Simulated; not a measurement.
Neutral fermium inside a hard spherical wall (all orbitals vanish at R), configuration held at [Rn] 5f12 7s2 and not refilled when levels cross. Method: scalar-relativistic Kohn-Sham, PBE, spin-polarised, spherical densities, point nucleus; open shells are filled with parallel spins first (spin-orbit coupling, left out, can overturn this in heavy ions); computed with a radial shooting solver on a logarithmic mesh with Libxc functionals. Eigenvalues in eV for spin up, with the zero of energy where the potential of the charges vanishes at infinity; a dash marks a level that is unbound or too diffuse for the functional's potential to be trusted. A positive occupied level is held by the wall or, in an anion where self-interaction has pushed it up, behind a barrier. The pressure on the wall is -dE/dV.

R (bohr)  E (hartree)  kinetic (hartree)    e(6s)    e(6p)   e(5f)   e(7s)  e(7p, empty)  e(6d, empty)  pressure (GPa)
free      -34733.6723          42690.112  -60.562  -25.237  -5.507  -4.088        -0.837        -0.552               0
12        -34733.6721          42690.115  -60.541  -25.216  -5.487  -4.071        -0.698        -0.502         0.00357
10        -34733.6706          42690.129  -60.450  -25.126  -5.397  -3.996        -0.412        -0.374          0.0388
6         -34733.5868          42690.617  -58.703  -23.431  -3.672  -1.931         4.028         1.740            5.54
2.5       -34725.4160          42725.099  -29.588    7.422  28.704  79.956        118.82        48.151            6070
2         -34709.6174          42784.387    3.098   49.029  62.841  188.59        250.14        106.84           32800
1.5       -34645.0189          43009.043   115.69   194.97  154.49  515.53        623.46        293.38          271000

Time and hardware: 7 timed runs behind this took 0.45 to 0.58 s of wall time each (median 0.51 s), on one thread (processor not recorded).
